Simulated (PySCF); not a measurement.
Cl4Zr, singlet, at a GFN2-xTB geometry (such geometries of metal compounds can be far from the true shape) (core potentials on Zr).

PySCF was given this input:
```python
from pyscf import gto, scf, dft

mol = gto.M(
    atom='''
Zr   -0.00000000    0.00000000    0.00000000
Cl    1.79919529   -0.56519177   -1.22978742
Cl    0.64651622    0.46587134    2.10568355
Cl   -0.98544887    1.81277582   -0.90092002
Cl   -1.46026264   -1.71345538    0.02502389
''',
    basis='def2-sv(p)',
    ecp={'Zr': 'def2-sv(p)'},
    verbose=4,
)

mf = dft.RKS(mol)
mf.xc = 'm062x'
mf = mf.density_fit(auxbasis='def2-universal-jkfit')
mf.kernel()
mf.analyze()
```

Q: What does this run give for the total energy, nuclear repulsion energy, dipole moment, number of basis functions, HOMO energy, HOMO-LUMO gap?

A: 
- total energy: -1887.4241 Eh
- nuclear repulsion energy: 441.3723 Eh
- dipole moment: 0.00 D
- number of basis functions: 96
- HOMO energy: -11.06 eV
- HOMO-LUMO gap: 9.66 eV
